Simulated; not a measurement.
All-electron atom: the copper ion Cu4+ in [Ar] 3d7.

All-electron calculation, scalar-relativistic Kohn-Sham, PBE, spin-polarised, spherical densities, finite nucleus; open shells are filled with parallel spins first; Fermi nuclear charge, rms radius 3.8823 fm. Program: a radial shooting solver on a logarithmic mesh with Libxc functionals.

Energy parts (eV):
total: -44905.195
kinetic: 45578.651
electron-nucleus: -106383.237
Hartree: 17682.277
exchange-correlation: -1782.886

Orbitals (lengths in bohr, moments of r in powers of bohr):
orbital  occ.  eigenvalue (eV)      <r>
1s down     1        -8921.865  0.05213
1s up       1        -8921.861  0.05213
2s up       1        -1135.592   0.2353
2s down     1        -1133.498   0.2350
2p up       3        -989.7235   0.2066
2p down     3        -988.1526   0.2063
3s up       1        -185.4896   0.6982
3s down     1        -181.5022   0.7004
3p up       3        -142.3113   0.7244
3p down     3        -138.3912   0.7280
3d up       5         -72.5819   0.7992
3d down     2         -68.7569   0.8140

The highest occupied level is 3d down at -68.757 eV. The spin density at the nucleus is -1.095 e/bohr^3 (1s -0.044, 2s -2.547, 3s 1.496). Summed over all electrons, <r^2> = 10.92 bohr^2, which gives a Langevin (diamagnetic) susceptibility term of -8.65 x 10^-6 cm^3/mol. For comparison, the ionisation energy in NIST's Atomic Spectra Database is 80 eV (semi-empirical). In exact Kohn-Sham theory the highest level is minus the ionisation energy, but local and semilocal functionals leave it too shallow, through self-interaction and a potential that decays too fast; potentials with the right tail come closer.

Run on one thread of a shared host, so times are rough (Intel(R) Xeon(R) Platinum 8375C CPU @ 2.90GHz): 0.15 s of CPU time, 0.15 s wall, 18 iterations on 2189 mesh points.
